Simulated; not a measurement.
Reactions of C2H3AlF2, SMILES `FC=[C](F)[AlH2]`.

Calculated with an electronic-structure code (gas phase, PBE0-D4/def2-TZVP geometries, no zero-point term in ΔE). CCSD(T)/CBS adds triple-zeta CCSD(T) − MP2 to the extrapolated MP2 energy (def2 sets, frozen cores). This one scheme is used for every species. Double bonds are as drawn, so ΔE can hold a change between cis and trans. DFT in def2-TZVPP. For Se outer-core shells are correlated without core-valence functions, which leaves a few kJ/mol of doubt a bond. Scalar relativity is left out up to krypton. Each species was taken in one conformer, which may not be the lowest. Close contacts that the SMILES don't draw, and that count in the energies: Al···F 2.01 Å in `CB(F)[NH][AlH2]`.

| reaction | ωB97M-V (kcal/mol) | MP2/CBS(def2) (kcal/mol) | ωB97X-V (kcal/mol) | B2PLYP (kcal/mol) | CCSD(T)/CBS(def2) (kcal/mol) |
| --- | --- | --- | --- | --- | --- |
| `F/C=[C](\F)[AlH2]` + `CB(N)F` → `CB(F)[NH][AlH2]` + `F/C=C/F` | -16.7 | -17.5 | -16.4 | -15.8 | -17.3 |
| `F/C=[C](\F)[AlH2]` + `CCCS` → `CCC[S][AlH2]` + `F/C=C/F` | -21.8 | -23.0 | -21.7 | -21.9 | -22.5 |
| `F/C=[C](\F)[AlH2]` + `NC(O)=S` → `NC(=S)[O][AlH2]` + `F/C=C/F` | -19.7 | -20.6 | -19.7 | -21.0 | -20.6 |
| `F/C=[C](\F)[AlH2]` + `C[SiH](O)F` → `C[SiH](F)[O][AlH2]` + `F/C=C/F` | -33.8 | -34.5 | -34.0 | -35.0 | -34.3 |
| `F/C=[C](\F)[AlH2]` + `C[SeH]` → `C[Se][AlH2]` + `F/C=C/F` | -23.3 | -25.0 | -23.1 | -23.5 | -24.4 |
| `F/C=[C](\F)[AlH2]` + CH₃OH → `CO/C(F)=C/F` + `[AlH3]` | 14.5 | 17.5 | 13.3 | 15.2 | 16.4 |

Largest T1 diagnostic: 0.017, for `NC(=S)[O][AlH2]`.

Wall-clock times of runs on species here (4 to 14 atoms): PBE0-D4/def2-TZVPP single point (15 runs), 0.35 to 4.9 s each; B97M-V/def2-TZVPP single point (10 runs), 1 to 9.5 s each; PBE0-D4/def2-TZVP relaxation (15 runs), 1.1 to 79 s each; PBE0-D4/def2-TZVP vibrational analysis (10 runs), 6 s to 2 min each. They ran on 2 to 4 threads of various AMD EPYC, Arm Neoverse and Intel Xeon processors (where recorded). Some hosts were shared, and the program was a development build.
